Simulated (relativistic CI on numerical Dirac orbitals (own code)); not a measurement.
**Cubic crystal-field splitting of Lr⁴⁺ by operator equivalents**

Problem. Lr⁴⁺ (5f13) sits in a cubic field with the Wybourne parameters B⁴₀ = 6980 and B⁶₀ = 2430 cm⁻¹. Find the levels of its ground J multiplet, neglecting the mixing with the other J.

Working.
1. One f hole has the ground level ²F7/2 with g_J = 8/7 and the Stevens factors β = −2/1155 and γ = 4/27027.
2. Stevens form: B₄ = β B⁴₀/8 = -1.5108 and B₆ = γ B⁶₀/16 = 0.02248 cm⁻¹, in H = B₄(O₄⁰ + 5O₄⁴) + B₆(O₆⁰ − 21O₆⁴).
3. For J = 7/2 the eigenvalues are E(Γ6) = 840B₄ − 25200B₆ = -1835.5, E(Γ7) = −1080B₄ − 15120B₆ = 1291.8 and E(Γ8) = 120B₄ + 20160B₆ = 271.8 cm⁻¹.
4. Order and energies above the lowest: Γ6 0.0, Γ8 2107.4, Γ7 3127.4 cm⁻¹. A Γ6 ground doublet has the isotropic |g| = 2.667.

Check. Diagonalising spin-orbit coupling (free-ion gap 20613 cm⁻¹, from a Dirac-Coulomb-Breit calculation) and field together in all 14 states gives Γ6 0.0, Γ8 1982.8, Γ7 3126.5 cm⁻¹, with |g| = 2.667. The other multiplet starts at 21909 cm⁻¹; the differences from the hand values come from J mixing and grow with the ratio of the field to that gap.
